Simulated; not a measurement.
Species: the bohrium ion Bh3+. Configuration: [Rn] 5f14 6d4. All-electron calculation, scalar-relativistic Kohn-Sham, LB94 model potential, spin-polarised, spherical densities, finite nucleus; open shells are filled with parallel spins first (spin-orbit coupling, left out, can overturn this in heavy ions); Fermi nuclear charge, rms radius 5.97 fm (estimated from 0.836 A^(1/3) + 0.57 fm). Program: a radial shooting solver on a logarithmic mesh with Libxc functionals.

Radial electron density D(r) = 4 pi r^2 rho(r):

r (bohr)  D(r) (e/bohr)  spin D(r)
0.00246           116.4  0.0000507
0.002864          128.8  0.0000522
0.003308          139.9  0.0000517
0.003851          150.2  0.0000484
0.004483          158.2  0.0000420
0.005219          163.3  0.0000326
0.006027          164.9  0.0000226
0.007016          163.0  0.0000159
0.008168          157.9  0.0000248
0.009509          150.9  0.0000748
0.01107           144.0   0.000217
0.01278           140.2   0.000525
0.01488           141.9    0.00121
0.01733           151.2    0.00257
0.02017           168.0    0.00518
0.02348           189.4    0.00990
0.02712           208.2     0.0175
0.03157           220.0     0.0304
0.03675           218.5     0.0497
0.04279           204.3     0.0762
0.04981           185.7      0.108
0.05753           175.3      0.136
0.06697           180.4      0.154
0.07796           199.4      0.145
0.09076           216.7      0.105
0.1057            214.3     0.0475
0.122             190.5     0.0128
0.1421            159.4     0.0417
0.1654            145.6      0.147
0.1925            155.1      0.267
0.2241            167.3      0.291
0.2589            158.0      0.181
0.3013            123.7     0.0254
0.3508            86.10     0.0321
0.4084            66.57      0.288
0.4754            64.73      0.601
0.5491            65.53      0.661
0.6392            59.19      0.390
0.7442            47.03     0.0636
0.8663            34.99      0.114
1                 26.28      0.669
1.165             19.38       1.58
1.356             13.73       2.39
1.579             9.032       2.74
1.838             5.462       2.54
2.122             3.141       1.97
2.471             1.603       1.25
2.876            0.7254      0.645
3.348            0.2768      0.263
3.898           0.08389     0.0824
4.502           0.02073     0.0206
5.241          0.003378    0.00337
6.101         0.0003666   0.000366

D(r) has 5 maxima, at r = 0.00603, 0.0334, 0.0968, 0.230, 0.528 bohr, and minima at 0.0133, 0.0594, 0.165, 0.450 bohr, inside which lie 1.79, 10.60, 30.25, 63.25 electrons.

Timing: the calculation behind this took 1.9 s of wall time on one thread (processor not recorded).
